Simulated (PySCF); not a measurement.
The complex V(CH3)4 (charge 0) contains V(IV), shell d1. The structure is a PBE0-D3(BJ)/def2-SVP geometry optimised for multiplicity 2; coordination tetrahedral, point group D2d, metal–donor distances 2.02 Å.

The d shell alone is too small an active space for V(CH3)4 (an active orbital has only 0.64 squared overlap with the free ion's shell): its levels, fitted parameters, g values and moments show what this model gives and aren't sound predictions.

```
17

V     0.0000    0.0000    0.0000
C     1.1800    1.1800    1.1295
H     2.2402    0.9751    0.9030
H     0.9751    2.2402    0.9030
H     0.9905    0.9905    2.1993
C     1.1800   -1.1800   -1.1295
H     2.2402   -0.9751   -0.9030
H     0.9751   -2.2402   -0.9030
H     0.9905   -0.9905   -2.1993
C    -1.1800   -1.1800    1.1295
H    -2.2402   -0.9751    0.9030
H    -0.9751   -2.2402    0.9030
H    -0.9905   -0.9905    2.1993
C    -1.1800    1.1800   -1.1295
H    -2.2402    0.9751   -0.9030
H    -0.9751    2.2402   -0.9030
H    -0.9905    0.9905   -2.1993
```

Method (PySCF 2.14, density fitting): CASSCF(1,5) with orbitals averaged over all microstates of the shell, strongly contracted NEVPT2 on the averaged canonical orbitals; basis x2c-TZVPall on the metal, x2c-SVPall elsewhere; spin-free X2C; gas phase; spin-orbit coupling by state interaction with the mean-field operator over all roots.

(1) Which term lies lowest, and with what spin?

(2) List the excited states of the same spin.

(3) What ligand-field parameters describe the result?

(4) What magnetic behaviour follows?

Charge-transfer states lie outside this active space and may come lower than some of these levels. NEVPT2 lifts 2E (from 2T2) from 13041 to 15432 cm⁻¹; on the d shell alone such lifts tend to overshoot. NEVPT2 on the d shell alone tends to put d–d bands too high for such charged or covalently bound ions.

The job took 12 s on one thread of Arm Neoverse V1 (shared host), with 164 basis functions, launched as `OMP_NUM_THREADS=1 python lf_run.py task.json out`.

Answers

(1) 2A1 (from 2E) (S = 1/2, orbital degeneracy 1), with 1.0 electrons in the lower (e-type) set and 0.0 in the upper (t2-type) set, by NEVPT2.

(2) By NEVPT2: 2B1 (from 2E) at 397 cm⁻¹; 2E (from 2T2) at 15432 cm⁻¹ (648 nm); 2B2 (from 2T2) at 17054 cm⁻¹ (586 nm). The strongest, at 17054 cm⁻¹, has f = 3.3e-03.

(3) At NEVPT2 level: orbital energies 0, 397, 15432, 15432, 17054 cm⁻¹; 10Dq = 15774 cm⁻¹ (difference of the means of the two sets); ζ = 141 cm⁻¹ (free ion 245), lowered by covalency.

(4) The ground doublet has g = 1.954, 1.954, 2.002. μeff is 1.73 μB at 300 K and 1.71 μB at 10 K; the spin-only value is 1.73 μB.
